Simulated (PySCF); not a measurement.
Gas-phase reaction: 4 C2HF5 + F2 → 2 C2F5 + 4 CHF3

Energies from PySCF, thermal terms from the rigid-rotor harmonic-oscillator model, ideal gas at 1 bar. † marks an energy on the PBE0/def2-TZVP geometry and frequencies; other levels use their own. MP2 freezes the core. 6-31G* has spherical d functions here. Open shells (unrestricted): C2F5 (multiplicity 2); the rest are closed-shell singlets. C2F5: computed as isolated molecules; such fragments, hydroxides, amides, oligomers or adducts are transient or little studied in the gas. MP2 isn't extrapolated to the basis-set limit; its ΔH°(298 K) is -156.7 kJ in def2-SVP and -150.1 kJ in def2-TZVPP. The harmonic model lacks anharmonicity and excited electronic states, which grow with temperature; levels with a mode under 35 cm⁻¹ are left out. Internal rotation in C2HF5, C2F5 is treated as a harmonic vibration of one conformer, which makes the entropy rough.

ΔH° and ΔS° at 298 K: HF/6-31G* -281 kJ, 190 J/K; HF/def2-TZVP† -314 kJ, 185 J/K; M06-2X/def2-TZVP† -156 kJ, 185 J/K; MP2/def2-TZVPP† -150 kJ, 185 J/K.

### Question
With the heat capacities included, give log10 K (1 bar) at 500, 600, 1000, 1200, 2000 K from HF/6-31G*, HF/def2-TZVP†, M06-2X/def2-TZVP†, MP2/def2-TZVPP†.

### Answer
| T (K) | HF/6-31G* | HF/def2-TZVP† | M06-2X/def2-TZVP† | MP2/def2-TZVPP† |
|---|---|---|---|---|
| 500 | 39.2 | 42.3 | 25.8 | 25.2 |
| 600 | 34.2 | 36.8 | 23.0 | 22.5 |
| 1000 | 24.1 | 25.5 | 17.3 | 17.0 |
| 1200 | 21.6 | 22.7 | 15.8 | 15.6 |
| 2000 | 16.2 | 16.8 | 12.7 | 12.5 |
